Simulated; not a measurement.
Species: the barium ion Ba4+. Configuration: [Kr] 4d10 5s2 5p4 (the NIST ground configuration). All-electron calculation, Dirac Kohn-Sham, exchange-only B88, spin-unpolarised, spherical densities, finite nucleus; open shells fill j = l - 1/2 first; Fermi nuclear charge, rms radius 4.8378 fm. Program: a radial shooting solver on a logarithmic mesh with Libxc functionals.

Normalised radial functions P(r) = r R(r) (large component), r in bohr:

r,4p1/2,5p1/2,4f5/2
0.002371,0.0129,0.0052,0.0000
0.002716,0.0155,0.0062,0.0000
0.003137,0.0190,0.0076,0.0000
0.003594,0.0230,0.0092,0.0000
0.004117,0.0279,0.0112,0.0000
0.004755,0.0343,0.0138,0.0000
0.005447,0.0419,0.0168,0.0000
0.006291,0.0517,0.0208,0.0000
0.007208,0.0631,0.0253,0.0000
0.008258,0.0769,0.0309,0.0000
0.009537,0.0947,0.0380,0.0000
0.01093,0.1151,0.0462,0.0000
0.01262,0.1409,0.0566,0.0000
0.01446,0.1697,0.0681,0.0000
0.01656,0.2031,0.0815,0.0001
0.01913,0.2437,0.0978,0.0001
0.02191,0.2867,0.1150,0.0002
0.02531,0.3362,0.1348,0.0003
0.029,0.3850,0.1543,0.0005
0.03322,0.4332,0.1736,0.0009
0.03836,0.4794,0.1919,0.0015
0.04395,0.5130,0.2051,0.0023
0.05076,0.5306,0.2118,0.0038
0.05816,0.5223,0.2079,0.0059
0.06663,0.4818,0.1910,0.0092
0.07695,0.3961,0.1557,0.0144
0.08816,0.2703,0.1042,0.0217
0.101,0.1020,0.0358,0.0324
0.1166,-0.1133,-0.0512,0.0485
0.1336,-0.3334,-0.1393,0.0698
0.1543,-0.5538,-0.2260,0.1007
0.1768,-0.7139,-0.2864,0.1393
0.2026,-0.7901,-0.3103,0.1886
0.234,-0.7448,-0.2818,0.2534
0.268,-0.5663,-0.1979,0.3268
0.3096,-0.2418,-0.0547,0.4157
0.3546,0.1564,0.1126,0.5074
0.4063,0.5843,0.2802,0.6018
0.4692,0.9919,0.4169,0.6981
0.5376,1.2658,0.4706,0.7785
0.6209,1.3896,0.4210,0.8436
0.7113,1.3428,0.2702,0.8801
0.815,1.1677,0.0388,0.8897
0.9412,0.9029,-0.2512,0.8712
1.078,0.6387,-0.5180,0.8291
1.245,0.3953,-0.7424,0.7629
1.427,0.2243,-0.8659,0.6845
1.635,0.1129,-0.8894,0.5946
1.888,0.0471,-0.8128,0.4912
2.163,0.0177,-0.6718,0.3915
2.498,0.0052,-0.4906,0.2907
2.862,0.0013,-0.3260,0.2059
3.278,0.0003,-0.1927,0.1356
3.786,0.0000,-0.0958,0.0794
4.338,0.0000,-0.0426,0.0432
5.01,0.0000,-0.0151,0.0199
5.739,0.0000,-0.0047,0.0083

4p1/2: eigenvalue -229.44 eV, 2 radial nodes at r = 0.108, 0.337 bohr, <r> = 0.696 bohr, 90 % of the charge inside 1.01 bohr. 5p1/2: eigenvalue -54.365 eV, 3 radial nodes at r = 0.107, 0.324, 0.831 bohr, <r> = 1.74 bohr, 90 % of the charge inside 2.50 bohr. 4f5/2 (empty): eigenvalue -34.178 eV, 0 radial nodes, <r> = 1.21 bohr, 90 % of the charge inside 2.05 bohr.

The run behind this took 0.13 s of wall time on one thread of Arm Neoverse V2. The host was shared with other jobs.
